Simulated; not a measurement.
Species: the radon ion Rn+. Configuration: [Hg] 6p4 7p1 (not the ground configuration).

Calculated with a radial shooting solver on a logarithmic mesh with Libxc functionals: scalar-relativistic Kohn-Sham, PBEsol, spin-polarised, spherical densities, finite nucleus; open shells are filled with parallel spins first (spin-orbit coupling, left out, can overturn this in heavy ions); Fermi nuclear charge, rms radius 5.6915 fm.

Energy parts (eV):
| part | energy |
|---|---|
| total | -640567.92 |
| kinetic | 733926.12 |
| electron-nucleus | -1605575.48 |
| Hartree | 242317.43 |
| exchange-correlation | -11235.99 |

Orbitals (lengths in bohr, moments of r in powers of bohr; r(90%) holds 90 % of the orbital's charge):
orbital  occ.  eigenvalue (eV)       <r^4>  r(90%)      <r>   <1/r>
1s up       1        -98534.04   2.787e-07  0.0277  0.01505   109.2
1s down     1        -98533.99   2.787e-07  0.0277  0.01505   109.2
2s up       1        -17957.32  0.00003939  0.0986  0.06327   25.69
2s down     1        -17957.29  0.00003939  0.0986  0.06327   25.69
2p up       3        -15238.40  0.00003377  0.0948  0.05801   22.18
2p down     3        -15238.36  0.00003377  0.0948  0.05801   22.18
3s up       1        -4415.280    0.001401   0.240   0.1632   9.512
3s down     1        -4415.247    0.001401   0.240   0.1632   9.512
3p up       3        -3646.067    0.001600   0.248   0.1660   8.504
3p down     3        -3646.031    0.001600   0.248   0.1660   8.504
3d up       5        -2906.833    0.001229   0.233   0.1506   7.948
3d down     5        -2906.799    0.001229   0.233   0.1506   7.948
4s up       1        -1063.447     0.02961   0.511   0.3568   4.122
4s down     1        -1063.393     0.02961   0.511   0.3568   4.122
4p up       3        -811.4513     0.04017   0.552   0.3818   3.679
4p down     3        -811.3941     0.04016   0.552   0.3818   3.679
4d up       5        -534.0372     0.05232   0.592   0.3988   3.317
4d down     5        -533.9735     0.05231   0.592   0.3988   3.317
4f up       7        -231.6021     0.07191   0.639   0.4072   2.951
4f down     7        -231.5323     0.07187   0.639   0.4071   2.951
5s up       1        -216.2542      0.6201    1.09   0.7687   1.792
5s down     1        -216.1077      0.6196    1.09   0.7687   1.792
5p up       3        -142.5558       1.057    1.25   0.8705   1.544
5p down     3        -142.4069       1.052    1.25   0.8700   1.545
5d up       5         -61.0411       2.779    1.59    1.076   1.222
5d down     5         -60.7383       2.707    1.58    1.071   1.226
6s up       1         -36.1150       19.59    2.59    1.813  0.7134
6s down     1         -34.7715       19.31    2.58    1.802  0.7201
6p up       3         -20.6954       48.91    3.25    2.252  0.5645
6p down     1         -19.1540       50.94    3.29    2.263  0.5640
7p up       1          -5.3547        2014    8.23    5.854  0.2102

The highest occupied level is 7p up at -5.355 eV. The density falls to 0.001 e/bohr^3 at r = 4.67 bohr. The electron density at the nucleus is 4.088e+06 e/bohr^3 (large components only). Summed over all electrons, <r^2> = 94.13 bohr^2, which gives a Langevin (diamagnetic) susceptibility term of -74.6 x 10^-6 cm^3/mol. Spin moment in Bohr magnetons: 3.

Run time: the run behind this took 0.43 s of wall time on one thread (processor not recorded).
